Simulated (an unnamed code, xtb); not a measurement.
One start relaxed at several levels (xtb for GFN2-xTB, else the unnamed code in def2-TZVP; the unnamed code runs restricted): C2H8Ge2 (intended: SMILES [GeH3]/[CH]=[CH]/[GeH3]), torsions set: H5-Ge1-C2-C3 = -120 deg, C2-C3-Ge4-H10 = 120 deg.

```xyz
12

Ge     0.2714     2.1982    -0.7377
C      0.3304     0.5352     0.2257
C     -0.3281    -0.5331    -0.2257
Ge    -0.2717    -2.1984     0.7350
H      1.7084     2.6011    -1.1559
H     -0.6099     2.0307    -2.0017
H     -0.3300     3.2986     0.1732
H      0.9087     0.4813     1.1425
H     -0.9059    -0.4776    -1.1427
H     -1.7099    -2.5994     1.1509
H      0.6046    -2.0300     2.0022
H      0.3321    -3.3064    -0.1657
```
Charge 0, spin multiplicity 1.

Bonds are judged by distance (1.2 times the sum of covalent radii, 1.32 for bridging hydrogen, 1.5 where pieces are held stiffly; atoms across a flat four-ring of two O, N, S or halogen bridges, and doubly bridged s-block atoms, are not joined).

```json
[
 {"level": "GFN2-xTB", "first stationary point": "minimum", "lowering from it (kcal/mol)": "0.0", "final structure": "same bonds", "point group": "C2h", "C–C bonds (Å)": "1.328", "C–Ge bonds (Å)": "1.945", "C–H bonds (Å)": "1.085", "lowest mode (cm⁻¹)": "77", "rough cost (core-s, shared machine)": "-"},
 {"level": "PBE", "first stationary point": "minimum", "lowering from it (kcal/mol)": "0.0", "final structure": "same bonds", "point group": "C2h", "C–C bonds (Å)": "1.341", "C–Ge bonds (Å)": "1.958", "C–H bonds (Å)": "1.097", "lowest mode (cm⁻¹)": "92", "rough cost (core-s, shared machine)": "400"},
 {"level": "PBE0", "first stationary point": "minimum", "lowering from it (kcal/mol)": "0.0", "final structure": "same bonds", "point group": "C2h", "C–C bonds (Å)": "(withheld)", "C–Ge bonds (Å)": "1.945", "C–H bonds (Å)": "(withheld)", "lowest mode (cm⁻¹)": "95", "rough cost (core-s, shared machine)": "900"}
]
```

Estimate the withheld PBE0 entries.


- PBE0, C–C bonds (Å): 1.332
- PBE0, C–H bonds (Å): 1.090
